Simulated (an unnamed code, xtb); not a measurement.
CH3FSi2: 9 structures ranked

9 gas-phase structures of CH3FSi2, found in a search over its isomers (lower ones may exist). Each was relaxed with GFN2-xTB; where two conformers were screened, the lower at r2SCAN-D4/def2-SVP is listed:

A. `F[SiH2]C=[Si]`, a singlet
B. a singlet given by its coordinates
C. `F[Si@@H]1C[Si]1`, a singlet
D. `F/[SiH]=C\[SiH]`, a singlet
E. `F[Si]C=[SiH2]`, a singlet
F. `F/[SiH]=C/[SiH]`, a singlet
G. a triplet given by its coordinates
H. `C=[Si](F)[SiH]`, a singlet
I. `C=[SiH][Si]F`, a singlet

G (Å):

```
atom    x (Å)    y (Å)    z (Å)
   C  -3.1047  -0.1171  -0.0682
   F  -2.6035  -0.8693  -2.5511
  Si  -1.7278  -0.0337  -1.4035
  Si   0.2899   0.6439  -1.9477
   H  -2.7668   0.3546   0.8531
   H  -3.3838  -1.1448   0.1707
   H  -4.0118   0.3983  -0.3881
```

Close contacts (Å): C1–Si3 1.92, F2–Si3 1.67, Si3–Si4 2.20, C1–H5 1.09, C1–H6 1.09, C1–H7 1.09.

B (Å):

```yaml
atoms:
  - { symbol: C, position_ang: [-1.8157, -0.0299, -0.5320] }
  - { symbol: F, position_ang: [-3.3489, -2.0545, -1.2657] }
  - { symbol: Si, position_ang: [-3.1554, -1.1917, 0.1435] }
  - { symbol: Si, position_ang: [-2.7183, 0.9275, -1.9351] }
  - { symbol: H, position_ang: [-3.8195, 1.4930, -1.0714] }
  - { symbol: H, position_ang: [-1.4524, 0.6424, 0.2507] }
  - { symbol: H, position_ang: [-0.9456, -0.5639, -0.9266] }
```

Close contacts (Å): C1–Si3 1.90, C1–Si4 1.92, F2–Si3 1.66, C1–H6 1.09, C1–H7 1.09, Si4–H5 1.51.

Task: Which do you expect lowest at r2SCAN-D4/def2-SVP, and how would the others follow?

Result: Calculated order at r2SCAN-D4/def2-SVP: A (0.000), E (0.347), G (0.506), C (0.698), F (0.767), B (0.806), D (0.923), I (1.102), H (1.349) eV. Less than 1 kcal/mol parts F and B, so the order within that pair means little.

Energies above the lowest of each column, in eV; the last columns are at PBE0-D3(BJ)/def2-SVP geometries and were run for some of them only (a dash: not run or not comparable):

```tsv
structure	GFN2-xTB	HF/STO-3G	r2SCAN-D4/def2-SVP	PBE0-D3(BJ)/def2-SVP	CCSD(T)/def2-TZVP
A	0.000	0.337	0.000	0.000	0.000
E	0.588	0.902	0.347	0.419	–
G	–	0.684	0.506	0.420	–
C	0.573	0.602	0.698	0.417	0.540
F	1.029	1.679	0.767	–	–
B	0.947	0.000	0.806	–	–
D	1.038	1.687	0.923	–	–
I	0.750	1.429	1.102	–	–
H	0.850	2.107	1.349	–	–
```

CCSD(T)/def2-TZVP puts A lowest of those it was run on; HF/STO-3G picks B. Some further structures that were screened fall inside this span and aren't listed. Flexible structures stand in one conformer each, not always the lowest. Frequencies (PBE0-D3(BJ)/def2-SVP) were run for A, C alone. GFN2-xTB has no spin polarisation and isn't compared across spin states. Open shells are spin-unrestricted.

Over these structures GFN2-xTB departs from r2SCAN-D4/def2-SVP by 0.224 eV on average once a common shift is removed. The r2SCAN-D4/def2-SVP energy: about 1.5 s on a shared host (unnamed code).

Hardware for the timed runs behind this: 2 threads of Arm Neoverse V1. The machines were shared with other jobs. The unnamed code was a development build.
